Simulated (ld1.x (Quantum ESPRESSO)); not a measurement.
Values are calculated unless marked as measured or tabulated.
# Pseudopotentials across the periodic table

Generated with ld1.x 7.5 (TM, RRKJ, ultrasoft, PAW), atompaw 4.2 or ONCVPSP 4.0.1. The cutoff is in Ry: for ld1.x and atompaw files where the sum of valence levels is converged to 10 mRy in a Bessel basis, for ONCV files where the hardest occupied wave has 1 mHa per electron of residual kinetic energy. The error is the largest all-electron minus pseudo excitation energy over each file’s own four to seven test configurations (ionisations up to +4, promotions, holes and added fractions of an electron), all of which were solved. The labels leave out finer settings (local radius, basis sizes, second energies), which also bear on the numbers. Spin-polarised tests are not counted. The rows are a selection from randomly drawn settings: files with unsolved tests, undetermined cutoffs or missed reference levels are left out.

A true bound ghost makes a file unfit for plane-wave use even where its test errors are small: the radial tests pick states by their node count and pass the ghost by.

| element | potential | cutoff (Ry) | largest error (meV) | bound ghosts |
| --- | --- | --- | --- | --- |
| O | ultrasoft, PBEsol, scalar-relativistic, rc 0.95/1.40 (sp), local smoothed, core correction no, reference 2s2 2p4 | 35 | +981 | none |
| Ti | PAW, PBE, scalar-relativistic, rc 1.26/1.50/1.54 (spd), local smoothed, core correction yes, reference 3s2 3p6 3d2 4s2 4p0 | 40 | -9.9 | none |
| Mo | RRKJ, LDA (PZ), scalar-relativistic, rc 1.50/1.50/1.35 (spd), local s, core correction no, reference 4s2 4p6 4d3 5s0 5p0 | 70 | +595 | none |
| Pt | TM, revPBE, scalar-relativistic, rc 2.45/1.75/2.00 (spd), local d, core correction yes, reference 5p6 5d9 6s1 6p0 | 45 | -84 | s |
| Bi | TM, PBEsol, scalar-relativistic, rc 1.80/2.36 (sp), local s, core correction yes, reference 6s2 6p3 | 25 | -884 | none |
| Ac | TM, LDA (PZ), scalar-relativistic, rc 3.50/2.15/3.50/2.95 (spdf), local s, core correction no, reference 6p6 6d1.5 7s1.5 7p0 | 35 | -278 | none |

Fill in the row for Rb: TM semilocal, PBE, scalar-relativistic, rc 4.20/3.45/3.90 (spd), local s, core correction no, reference 5s1 5p0.

cutoff 6 Ry, largest error +125 meV, bound ghosts: none.

Cost: 7 timed runs behind this took 1.5 to 6 s of wall time each (median 2.6 s), on one thread (processor not recorded).
